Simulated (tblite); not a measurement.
Species: C6H10S (charge -1 and doublet state).
SMILES with atom numbers: `[CH2:1]=[CH:2][C@H:3]([CH3:4])[C:5]([CH3:6])[S-:7]` (hydrogens: H8, H9 on C1; H10 on C2; H11 on C3; H12, H13, H14 on C4; H15, H16, H17 on C6)
Bond orders are those of one Lewis drawing.

Computed with GFN2-xTB (tblite), gas phase: L-BFGS steps from a force-field or distance-geometry start until the largest atomic force falls under 0.01 eV/Å.

Step 31: E = -580.0839 eV
```
atom  x, y, z in Å  |  force x, y, z in eV/Å
C1     -1.8800    1.7894   -0.2857    0.000   0.003  -0.012
C2     -1.2296    0.8451    0.3822    0.011   0.006   0.009
C3     -0.1902   -0.0614   -0.1905    0.032   0.031   0.055
C4     -0.7768   -1.4867   -0.3649   -0.060  -0.110  -0.001
C5      1.0249    0.0045    0.6876    0.134  -0.054   0.015
C6      2.3478   -0.1968    0.0119    0.052  -0.074  -0.022
S7      0.9686    0.0363    2.3853   -0.065  -0.053  -0.004
H8     -1.7238    1.9388   -1.3452   -0.023   0.048   0.016
H9     -2.5815    2.4571    0.1955    0.039  -0.016  -0.051
H10    -1.3903    0.7063    1.4433   -0.021   0.022  -0.022
H11     0.1018    0.2844   -1.1973   -0.066   0.033   0.008
H12    -0.0756   -2.1372   -0.8858    0.066   0.027   0.003
H13    -1.7004   -1.4384   -0.9430   -0.040  -0.013  -0.050
H14    -1.0015   -1.9356    0.5995    0.046   0.090   0.089
H15     2.5851    0.5960   -0.7187   -0.072  -0.051   0.073
H16     2.3630   -1.1532   -0.5333    0.047   0.017  -0.098
H17     3.1514   -0.2364    0.7491   -0.079   0.096  -0.010
```

Step 32: E = -580.0870 eV
```
atom  x, y, z in Å  |  force x, y, z in eV/Å
C1     -1.8747    1.7885   -0.2840   -0.010   0.013  -0.032
C2     -1.2275    0.8440    0.3843    0.017   0.025   0.025
C3     -0.1912   -0.0626   -0.1880    0.017  -0.064   0.009
C4     -0.7826   -1.4870   -0.3660   -0.026  -0.116  -0.011
C5      1.0259   -0.0049    0.6877    0.064  -0.049   0.016
C6      2.3484   -0.1940    0.0134    0.084  -0.086  -0.065
S7      0.9628    0.0297    2.3837   -0.043  -0.057   0.045
H8     -1.7215    1.9315   -1.3428   -0.009   0.064  -0.056
H9     -2.5709    2.4608    0.1941   -0.008   0.017  -0.015
H10    -1.3873    0.7118    1.4441   -0.024  -0.001   0.054
H11     0.0941    0.2817   -1.1955   -0.018   0.057  -0.028
H12    -0.0769   -2.1406   -0.8779    0.055   0.036  -0.004
H13    -1.7021   -1.4417   -0.9517   -0.020   0.007  -0.044
H14    -1.0141   -1.9327    0.5966    0.029   0.071   0.129
H15     2.5754    0.5976   -0.7177   -0.057   0.030   0.022
H16     2.3796   -1.1471   -0.5352    0.014  -0.039  -0.092
H17     3.1557   -0.2229    0.7450   -0.064   0.090   0.047
```

Task: Estimate the geometry and energy of step 33. (The exact step hangs on the optimiser's Hessian estimate; all steps are aligned on step 32, rigid shifts and turns removed.)

Result: E = -580.0892 eV, largest force 0.163 eV/Å
```
atom  x, y, z in Å  |  force x, y, z in eV/Å
C1     -1.8619    1.7876   -0.2829   -0.027   0.038  -0.054
C2     -1.2181    0.8422    0.3871    0.027   0.015   0.058
C3     -0.1913   -0.0760   -0.1825   -0.059  -0.146  -0.043
C4     -0.8003   -1.4969   -0.3714   -0.055  -0.103   0.036
C5      1.0244   -0.0317    0.6948    0.105  -0.061  -0.026
C6      2.3511   -0.1827    0.0148    0.081  -0.040  -0.078
S7      0.9609    0.0203    2.3893   -0.024  -0.067   0.047
H8     -1.7223    1.9197   -1.3448    0.002   0.064  -0.062
H9     -2.5430    2.4724    0.1988   -0.020   0.018  -0.017
H10    -1.3713    0.7256    1.4494   -0.018  -0.016   0.065
H11     0.0955    0.2658   -1.1905    0.006   0.059  -0.024
H12    -0.0839   -2.1591   -0.8623   -0.033   0.075   0.028
H13    -1.7087   -1.4407   -0.9840    0.147  -0.009   0.070
H14    -1.0613   -1.9367    0.5916    0.052   0.120  -0.019
H15     2.5433    0.6166   -0.7203   -0.055  -0.009   0.046
H16     2.4113   -1.1351   -0.5350    0.002  -0.007  -0.056
H17     3.1687   -0.1794    0.7380   -0.131   0.069   0.030
```

The energy changes by -0.0022 eV. The first-order estimate −F·Δx gives -0.0052 eV and the mean of the old and new forces, exact on a quadratic surface, -0.0020 eV. The step makes an angle of 82° with the force vector and moves no atom by more than 0.048 Å.

What follows is the cost of the whole relaxation. On one thread of an Arm Neoverse V2 (shared host), this took 0.76 s wall.
